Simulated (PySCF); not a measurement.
One of the candidates below gave these computed data.

All candidates are C7H11NSi.

- NMR, other nuclei: isotropic shieldings of nuclei other than C and H, by class: -56 (1 N), 448 (1 Si) ppm [GIAO PBE0/pcSseg-1]
- Dipole: 1.44 D [PBE0/pcSseg-1]
- 1H NMR: chemical shifts (computed TMS as zero) by class: 9.59 (1 H), 4.27 (3 H), 3.28 (2 H), 1.75 (1 H), 1.14 (2 H), 0.91 (2 H) ppm [GIAO PBE0/pcSseg-1]
- 13C NMR: chemical shifts (computed TMS as zero) by class: 181.9 (1 C), 113.2 (1 C), 83.9 (1 C), 40.0 (1 C), 18.1 (1 C), 16.3 (2 C) ppm [GIAO PBE0/pcSseg-1]
- Rotational structure: rotational constants A, B, C: 2.455, 0.613, 0.532 GHz [GFN2-xTB]

The electronic properties come from PySCF, for the isolated species, density fitting. Levels stand in brackets. One conformer (not necessarily the lowest) at the GFN2-xTB geometry, without solvent, vibrations or thermal averaging. GFN2-xTB frequencies show an imaginary mode (24i cm⁻¹), so this geometry is no minimum at that level. NMR values are class means; diastereotopic atoms form classes of their own.

Question: Which candidate is it?
A. `[H]/N=C/[C@H]1C[Si@](C)(C#C)C1`
B. `[H]/N=C(\CC#C[SiH3])C1CC1`
C. `C=NC1=C[SiH2][C@H]2C[C@@H]1C2`
D. `N#C[C@H]1C[Si@H](C2CC2)C1`
E. `C1=N[C@H]2[SiH2]CCCC2=C1`

Answer: B. It is `[H]/N=C(\CC#C[SiH3])C1CC1`. Numbering: `[H]/[N:1]=[C:2](\[CH2:3][C:4]#[C:5][SiH3:6])[CH:7]1[CH2:8][CH2:9]1`. Its formula, C7H11NSi, gives 4 degrees of unsaturation: 1 ring and 3 π bonds in the structure found. 7 carbons fall into 6 classes; from least to most shielded: imine carbon [C2] (181.9 ppm), alkyne carbon [C4] (113.2 ppm), alkyne carbon [C5] (83.9 ppm), propargylic carbon [C3] (40.0 ppm), three-membered-ring carbon [C7] (18.1 ppm), three-membered-ring carbon [C8/C9] (16.3 ppm, 2 C). Hydrogen classes from least to most shielded: 1 H on an imine nitrogen, N1 (9.59 ppm), 3 H on an SiH3 silicon, Si6 (4.27 ppm), 2 H on a propargylic carbon, C3 (3.28 ppm, a mean of values up to 0.7 ppm apart in this geometry), 1 H on a three-membered-ring carbon, C7 (1.75 ppm), 2 H on 2 three-membered-ring carbons, C8/C9 (1.14 ppm), 2 H on 2 three-membered-ring carbons, C8/C9 (0.91 ppm). The other shieldings belong to: -56 ppm, imine nitrogen [N1]; 448 ppm, SiH3 silicon [Si6]. The optimised geometry has point group C1 and is an asymmetric top.

The others, at the same levels:
- `C=NC1=C[SiH2][C@H]2C[C@@H]1C2` fails: its computed 13C shifts are 186.9 (1 C), 147.6 (1 C), 90.0 (1 C), 41.1 (1 C), 35.8 (2 C), 16.5 (1 C) ppm, 1H shifts are 7.50 (1 H), 6.84 (1 H), 4.60 (2 H), 4.39 (1 H), 2.71 (2 H), 2.60 (1 H), 1.85 (2 H), 1.82 (1 H) ppm and smallest rotational constant is 0.931 GHz (against 0.532 GHz).
- `N#C[C@H]1C[Si@H](C2CC2)C1` fails: it has 5 carbon classes against 6; its computed 13C shifts are 129.6 (1 C), 18.8 (2 C), 18.7 (1 C), 2.9 (2 C), -3.1 (1 C) ppm, 1H shifts are 5.36 (1 H), 2.85 (1 H), 1.80 (2 H), 1.71 (2 H), 0.78 (2 H), 0.30 (2 H), -0.08 (1 H) ppm and rotational constant A is 3.954 GHz (against 2.455 GHz).
- `[H]/N=C/[C@H]1C[Si@](C)(C#C)C1` fails: its computed 13C shifts are 180.7 (1 C), 105.2 (1 C), 91.6 (1 C), 39.7 (1 C), 22.1 (2 C), 2.1 (1 C) ppm, 1H shifts are 10.43 (1 H), 8.18 (1 H), 3.12 (1 H), 2.15 (1 H), 1.89 (2 H), 1.25 (2 H), 0.42 (3 H) ppm and rotational constant A is 2.664 GHz (against 2.455 GHz).
- `C1=N[C@H]2[SiH2]CCCC2=C1` fails: it has 7 carbon classes against 6; its computed 13C shifts are 176.9 (1 C), 166.9 (1 C), 127.5 (1 C), 80.2 (1 C), 34.0 (1 C), 33.4 (1 C), 11.7 (1 C) ppm, 1H shifts are 8.17 (1 H), 6.66 (1 H), 5.02 (1 H), 4.70 (1 H), 3.25 (1 H), 2.76 (1 H), 2.33 (1 H), 2.30 (1 H), 1.16 (1 H), 0.80 (1 H), 0.64 (1 H) ppm and rotational constant A is 2.347 GHz (against 2.455 GHz).

Each candidate is one conformer, not necessarily the lowest. Dipoles, sizes and rotational constants follow the conformer. The torsions of the flexible species, by atom-mapped SMILES:
- `[H]/[N:1]=[C:2](\[CH2:3][C:4]#[C:5][SiH3:6])[CH:7]1[CH2:8][CH2:9]1`: N1–C2–C3–C4 -124°, N1–C2–C7–C8 -34°
- `[N:1]#[C:2][C@H:3]1[CH2:4][Si@H:5]([CH:6]2[CH2:7][CH2:8]2)[CH2:9]1`: C4–Si5–C6–C7 -61°
- `[H]/[N:8]=[CH:7]/[C@@H:6]1[CH2:5][Si@:3]([C:2]#[CH:1])([CH3:4])[CH2:9]1`: C5–C6–C7–N8 -124°

The conformers of `C=NC1=C[SiH2][C@H]2C[C@@H]1C2` and `C1=N[C@H]2[SiH2]CCCC2=C1` aren't listed.

Timing: 5 timed runs behind this (PBE0/pcSseg-1 NMR shielding; inputs of 20 atoms) needed 50 s to 2.3 min of wall time each (median 76 s), on one thread of various Arm Neoverse and Intel Xeon processors. The hosts were shared with other jobs, which can slow a run.
